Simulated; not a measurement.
Basis sets compared for Mn(bpy)Cl2 (C10H8Cl2MnN2). Total charge 0; sextet. Geometry PBE-D4/def2-SVP. The program on 2 threads of AMD EPYC 7R13 on a shared host and a share (18 GiB) of an NVIDIA H100 80GB HBM3; times are rough, and most runs start from earlier orbitals.

```csv
atom,x (Å),y (Å),z (Å)
Mn1,1.1457,-1.2376,-1.8676
N2,-0.5717,0.0026,-1.4430
C3,-1.3552,0.5117,-2.4146
C4,-2.3071,1.5037,-2.1651
C5,-2.4221,2.0130,-0.8594
C6,-1.5820,1.5157,0.1416
C7,-0.6605,0.4992,-0.1776
C8,0.2826,-0.0922,0.7929
C9,0.1515,0.0294,2.1901
C10,1.0970,-0.5818,3.0192
C11,2.1406,-1.3232,2.4370
C12,2.1958,-1.4202,1.0441
N13,1.3084,-0.7991,0.2418
H14,-1.1768,0.1124,-3.4262
H15,-2.9396,1.8759,-2.9834
H16,-3.1484,2.8065,-0.6289
H17,-1.6230,1.9287,1.1589
H18,-0.6966,0.5777,2.6227
H19,1.0114,-0.4977,4.1128
H20,2.8976,-1.8288,3.0529
H21,2.9537,-2.0326,0.5293
Cl22,1.7667,-0.1229,-3.7158
Cl23,1.5321,-3.4405,-1.6618
```

Single mean-field runs in def2-TZVP are fitted with def2-universal-jkfit.

Binding counts from free atoms (Mn sextet, N quartet, C triplet, H doublet, Cl doublet) in the same basis, without a counterpoise term.

```csv
level,functions,energy (Eh),HOMO (eV),LUMO (eV),binding per atom (eV),wall time
PBE-D4/def2-SVP,275,-2564.9889,-4.24,-3.51,5.21,3.8 s
PBE0-D4/def2-SVP,275,-2565.1262,-5.74,-2.94,5.06,3.5 s
```

Q: Estimate the rows for PBE-D4/def2-TZVP, PBE0-D4/def2-TZVP (with forces).

A: 
```json
{"level": "PBE-D4/def2-TZVP", "functions": "539", "energy (Eh)": "-2565.9897", "HOMO (eV)": "-4.47", "LUMO (eV)": "-3.66", "binding per atom (eV)": "5.12", "wall time": "7 s"}
{"level": "PBE0-D4/def2-TZVP (with forces)", "functions": "539", "energy (Eh)": "-2566.1141", "HOMO (eV)": "-6.00", "LUMO (eV)": "-3.01", "binding per atom (eV)": "4.98", "wall time": "8.5 s"}
```
